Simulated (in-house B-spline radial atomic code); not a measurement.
## Removing one electron from Ac⁷⁵⁺

Closed shell [Ne] 3s2 (3p1/2)2. Computed with an all-electron radial atomic-structure program (B-spline basis): Koopmans values of Dirac-Hartree-Fock plus a diagonal self-energy, in second order or with its direct term screened (direct RPA, with the hole-particle interaction, or full time-dependent Hartree-Fock), linearised in energy; no-pair Dirac-Coulomb Hamiltonian, finite nucleus. Shifts add to the Koopmans value (the ΔSCF shift is orbital relaxation alone); the final value takes TDHF screening with Breit and QED.

The shells are closed in jj coupling only; the real ground state mixes other jj configurations.

Command:
```bash
python run_mb.py task.json out
```
Settings (nuclear radius in fm, box in bohr, cutoff in hartree; a minus after a letter marks j = l - 1/2):
```
basis_form          2
Z                   89
core_configuration  [Ne] 3s2 3p-2
rms_radius          5.66974
mass_number         227
speed_of_light      137.036
box_radius          1.921
lmax                7
intervals           55
virtual_cutoff      31684.0
```

Run time, properties included: 7.4 s on 1 thread of Intel(R) Xeon(R) Platinum 8488C, on a shared host.

Energies in eV:

```csv
subshell,Koopmans,ΔSCF shift,second order,direct RPA,hole-particle,TDHF,Breit + QED,final
3p1/2,10505.53,-0.695,?,?,?,?,?,?
3s1/2,10735.76,-0.575,0.791,0.913,0.661,0.678,-22.880,10713.56
```

**Question.** What does the self-energy do to 3p1/2?

**Answer.** It shifts the removal energy by 1.457 eV in second order, 1.454 with direct RPA, 1.405 with the hole-particle term and 1.429 with TDHF screening (quasi-particle weight 0.998); Breit and QED add -22.473 eV. The final value is 10484.49 eV, against 10480 ± 100 eV (NIST, tabulated theory).
